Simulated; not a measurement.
Correlation energies from several functionals, in hartree. Species: Pb4+ [Xe] 4f14 5d10; Am+ [Rn] 5f7 7s1. Calculated with a radial shooting solver on a logarithmic mesh with Libxc functionals: non-relativistic Kohn-Sham, exchange-only PBE, spin-polarised, spherical densities, point nucleus. Every spin shell is full or empty, so the densities are truly spherical. Functionals are evaluated on that one density, not self-consistently.

| functional | Pb4+ | Am+ |
|---|---|---|
| PW92 | -8.3665 | -9.9770 |
| VWN5 | -8.4007 | -10.017 |
| PZ | -8.3737 | -9.9805 |
| Wigner | -4.2568 | -4.9837 |
| Chachiyo | -8.2784 | -9.8664 |
| PBE | -4.9251 | -5.9471 |
| PBEsol | -5.5038 | -6.6361 |
| P86 | -5.5238 | -6.6687 |
| PW91 | -5.2855 | -6.3704 |
| AM05 | -7.8939 | -9.4365 |
| OP (B88) | -4.2611 | -5.0423 |
| TPSS | -4.9229 | -5.9429 |
| revTPSS | -4.9596 | -5.9880 |
| r2SCAN | -4.9421 | -6.0223 |
| Tao-Mo | -4.8179 | -5.8317 |

Of two timed runs behind this, the shorter took 0.23 s of wall time and the longer 0.31 s, on one thread (processor not recorded).
